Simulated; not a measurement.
Consider the substitution at a C–B bond: `CCBS[SiH3]` + `[OH][Al]([F])[F]` → `CC[O][Al]([F])[F]` + `BS[SiH3]`.

Isolated molecules relaxed with PBE0-D4/def2-TZVP; ΔE leaves out vibrations. CBS: MP2 limit from def2 TZ/QZ plus the TZ coupled-cluster correction, frozen cores. DFT in def2-TZVPP. HSE06 is defined as in plane-wave codes. One conformer a species, not always the lowest.

```json
{"level": "PBE-D4", "ΔE (kJ/mol)": "86.3", "difference from CCSD(T)/CBS": "-2.6"}
{"level": "r2SCANh-D4", "ΔE (kJ/mol)": "86.7", "difference from CCSD(T)/CBS": "-2.2"}
{"level": "CAM-B3LYP-D4", "ΔE (kJ/mol)": "78.4", "difference from CCSD(T)/CBS": "-10.5"}
{"level": "PBE", "ΔE (kJ/mol)": "85.6", "difference from CCSD(T)/CBS": "-3.3"}
{"level": "HSE06", "ΔE (kJ/mol)": "86.9", "difference from CCSD(T)/CBS": "-2.0"}
{"level": "BHLYP", "ΔE (kJ/mol)": "77.7", "difference from CCSD(T)/CBS": "-11.2"}
{"level": "CAM-B3LYP", "ΔE (kJ/mol)": "77.7", "difference from CCSD(T)/CBS": "-11.2"}
{"level": "CCSD(T)/def2-SVP", "ΔE (kJ/mol)": "70.3", "difference from CCSD(T)/CBS": "-18.6"}
{"level": "CCSD(T)/def2-TZVPP", "ΔE (kJ/mol)": "85.9", "difference from CCSD(T)/CBS": "-3.0"}
{"level": "HF/def2-QZVPP", "ΔE (kJ/mol)": "70.5", "difference from CCSD(T)/CBS": "-18.4"}
{"level": "CCSD(T)/CBS", "ΔE (kJ/mol)": "88.9", "difference from CCSD(T)/CBS": "0"}
```

What do rigid-rotor, harmonic-oscillator terms from PBE0-D4/def2-TZVP frequencies (298.15 K, 1 bar) make of the CCSD(T)/CBS value? (An estimate is asked.)

The calculation gave: ΔZPE = -0.8 kJ/mol, ΔH = +87.8 kJ/mol, ΔS = 5 J/(mol·K), ΔG = +86.2 kJ/mol. Modes under 50 cm⁻¹ make the entropy rough.

Largest T1 diagnostic among the species: 0.014.

In def2-TZVPP, CCSD(T) changes the Hartree–Fock value by +15.2 kJ/mol (the triples alone add +1.3 kJ/mol) and MP2 changes it by +23.3 kJ/mol. At CCSD(T), def2-SVP lies −18.6 kJ/mol from the extrapolated value and def2-TZVPP −3.0 kJ/mol.

CCSD(T)/CBS has its own doubt, a few kJ/mol and more with outer-core shells, so smaller differences from it don't rank the levels.

Wall-clock times of runs on species here (5 to 14 atoms): CCSD(T)/def2-SVP single point (4 runs), 1.2 to 6.5 s each on 2 to 4 threads; CAM-B3LYP-D4/def2-TZVPP single point (4 runs), 1.7 to 3 s each on 2 to 4 threads; MP2/def2-QZVPP single point (4 runs), 11 to 36 s each on 2 to 4 threads; CCSD(T)/def2-TZVPP single point (4 runs), 3.8 s to 15 min each on 2 to 4 threads, plus one NVIDIA H100 GPU for one of the runs. They ran on various AMD EPYC and Arm Neoverse processors (where recorded). Some hosts and some GPUs were shared, and the program was a development build.
